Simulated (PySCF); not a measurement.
## Structure revision by computed shifts

A compound C5H7FSi gives the data below (simulated from a calculation) and was assigned the structure `C#C[C@@H]1C[SiH2][C@H]1F`.

13C{1H} NMR (computed): δ 97.4 (C), 84.5 (C), 75.5 (C), 13.3 (CH2), 5.6 (CH3).

1H NMR (400 MHz, computed): δ 3.27 (m, 1H), 2.89 (m, 1H), 2.16 (s, 3H), 1.39 (m, 1H), 1.13 (m, 1H).

[PySCF 2.14: shieldings: GIAO PBE0/pcSseg-1; geometry from GFN2-xTB; relativity neglected; one conformer; isolated molecule; averaged over atoms made equivalent by symmetry, fast rotation or ring inversion]

Referencing at the same level of theory: TMS for 1H and 13C.

**Question.** Compare with the shifts computed for the proposed structure, pairing carbons in order of shift.

**Answer.** Mapped SMILES: `[CH:1]#[C:2][C@@H:3]1[CH2:4][SiH2:5][C@H:6]1[F:7]` (H(Xn): hydrogen on atom n).

| atom | computed for proposal | given list | difference |
| --- | --- | --- | --- |
| C6 | 99.0 | 97.4 | +1.6 |
| C2 | 92.8 | 84.5 | +8.3 |
| C1 | 79.1 | 75.5 | +3.6 |
| C3 | 36.6 | 13.3 | +23.3 |
| C4 | 11.8 | 5.6 | +6.2 |

The rms difference is 11.5 ppm and the largest +23.3 ppm at C3 (propargylic sp3 CH). The carbon types in order of shift don't match either: CH, C, CH, CH, CH2 for the proposal against C, C, C, CH2, CH3 in the data. The proposal doesn't fit.

**Question.** Which isomer fits?

**Answer.** `CC#C[C@]1(F)C[SiH2]1`.

Carbon types of the structure: 3 × C, 1 × CH2, 1 × CH3, leaving 2 H on heteroatoms. δC 97.4, 84.5: alkyne carbon; the triple bond shields along its axis, which puts it between sp3 and sp2 carbons. δC 75.5, 13.3: three-membered-ring carbon. δC 5.6: propargylic methyl carbon; saturated and bonded to C and H only. δH 1.39, 1.13: hydrogen on a three-membered-ring carbon; cyclopropane-type protons are shielded by the ring.

Other isomers checked: C#C[C@@H]1C[SiH2][C@@H]1F (rms 11.6 ppm); C#C[Si@@H]1CC[C@@H]1F (rms 12.1 ppm).

The data come from this structure; uniqueness wasn't tested.

Splittings by 19F in the carbon and heteronuclear signals aren't shown, as no couplings were computed. Shifts are as computed. Against solution values, carbons near 30 ppm lie about +3 ppm off and those near 130 ppm about +5 ppm. Of 1211 compounds with measured shifts, 218 miss one by over three times the rms of a fit or turn the order of signals round; such compounds aren't used in these exercises. Multiplicities follow the n + 1 count of equivalent neighbours, as no J values were calculated; m marks all less simple cases, F and P coupling included.

Timing: 4 timed runs behind this (PBE0/pcSseg-1 NMR shielding; inputs of 14 atoms) took 20 to 43 s of wall time each, on one thread of Arm Neoverse N1 or Arm Neoverse V1. The hosts were shared with other jobs.
